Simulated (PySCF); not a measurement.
Intended: C₃H₆Cl, charge +1, singlet, geometry from GFN2-xTB (a state made from the parent by changing its charge), PySCF with CASSCF(8,6)/STO-3G.

Input for PySCF:
```python
from pyscf import gto, scf, mcscf
import numpy

mol = gto.M(
    atom='''
C    -1.10401249    0.48482792   -1.12583163
C     0.04196490    0.15890465   -0.29869899
C     1.38918690    0.50131911   -0.72355802
Cl   -0.18340695   -0.61104169    1.14476132
H    -1.12171925    1.56187077   -1.32887410
H    -0.98401953    0.03865780   -2.11986129
H    -2.05480224    0.17712093   -0.69879588
H     2.02221324   -0.39144568   -0.76312597
H     1.88489099    1.12759176    0.02569292
H     1.40851908    1.00360305   -1.68744641
''',
    basis='sto-3g',
    charge=1,
    verbose=4,
)

mf = scf.RHF(mol)
mf.kernel()
mc = mcscf.CASSCF(mf, 31, 8)
mc.fix_spin_(ss=0.0)
mc.kernel()
occ = numpy.linalg.eigvalsh(mc.fcisolver.make_rdm1(mc.ci, mc.ncas, mc.nelecas))[::-1]
ss = mc.fcisolver.spin_square(mc.ci, mc.ncas, mc.nelecas)[0]
print('natural occupations', occ.round(4), ' <S^2>', round(ss, 4))
```

The log (banner, timings and long lists left out):

```

******** <class 'pyscf.scf.hf.RHF'> ********
method = RHF
initial guess = minao
damping factor = 0
level_shift factor = 0
DIIS = <class 'pyscf.scf.diis.CDIIS'>
diis_start_cycle = 1
diis_space = 8
diis_damp = 0
SCF conv_tol = 1e-09
SCF conv_tol_grad = None
SCF max_cycles = 50
direct_scf = True
direct_scf_tol = 1e-13
Set gradient conv threshold to 3.16228e-05
Initial guess from minao.
init E= -570.692850044622
  HOMO = -0.34936170168677  LUMO = 0.023326094601256  gap/eV = 10.14135
cycle= 1 E= -569.894804801075  delta_E= 0.798  |g|= 0.548  |ddm|= 3.65
  HOMO = -0.644079176753993  LUMO = -0.286509030466809  gap/eV = 9.72998
cycle= 2 E= -569.988902685665  delta_E= -0.0941  |g|= 0.259  |ddm|= 1.21
  HOMO = -0.67897198294443  LUMO = -0.160515638754379  gap/eV = 14.10792
cycle= 3 E= -570.012528709723  delta_E= -0.0236  |g|= 0.0383  |ddm|= 0.387
  HOMO = -0.679531863694353  LUMO = -0.154776623617333  gap/eV = 14.27932
cycle= 4 E= -570.013438329195  delta_E= -0.00091  |g|= 0.0081  |ddm|= 0.0919
  HOMO = -0.679461999036555  LUMO = -0.155742250709447  gap/eV = 14.25114
cycle= 5 E= -570.013499997528  delta_E= -6.17e-05  |g|= 0.00368  |ddm|= 0.0199
  HOMO = -0.678958258589618  LUMO = -0.155388365552813  gap/eV = 14.24706
cycle= 6 E= -570.013515667328  delta_E= -1.57e-05  |g|= 0.000562  |ddm|= 0.0156
  HOMO = -0.678862024178838  LUMO = -0.155182070949566  gap/eV = 14.25006
cycle= 7 E= -570.013515952039  delta_E= -2.85e-07  |g|= 0.00018  |ddm|= 0.00168
  HOMO = -0.678889556979769  LUMO = -0.155226042356704  gap/eV = 14.24961
cycle= 8 E= -570.013515994276  delta_E= -4.22e-08  |g|= 2.7e-05  |ddm|= 0.000841
  HOMO = -0.678878682424417  LUMO = -0.155224450386645  gap/eV = 14.24936
cycle= 9 E= -570.013515995089  delta_E= -8.13e-10  |g|= 2.35e-06  |ddm|= 0.000112
  HOMO = -0.678879152077656  LUMO = -0.155224538199544  gap/eV = 14.24937
Extra cycle  E= -570.013515995093  delta_E= -4.09e-12  |g|= 7.36e-07  |ddm|= 4.8e-06
converged SCF energy = -570.013515995093
Traceback (most recent call last):
  File "input.py", line 26, in <module>
  File "site-packages/pyscf/mcscf/mc1step.py", line 870, in kernel
  File "site-packages/pyscf/mcscf/casci.py", line 878, in check_sanity
AssertionError
```

Q: Why isn't this the intended calculation, and what should change?

A: The active space reaches past the basis. The run stops with an error: `AssertionError`. Mend: 6 orbitals.
```diff
 mf.kernel()
-mc = mcscf.CASSCF(mf, 31, 8)
+mc = mcscf.CASSCF(mf, 6, 8)
 mc.fix_spin_(ss=0.0)
```
The mended run converges to -570.05773 Eh.
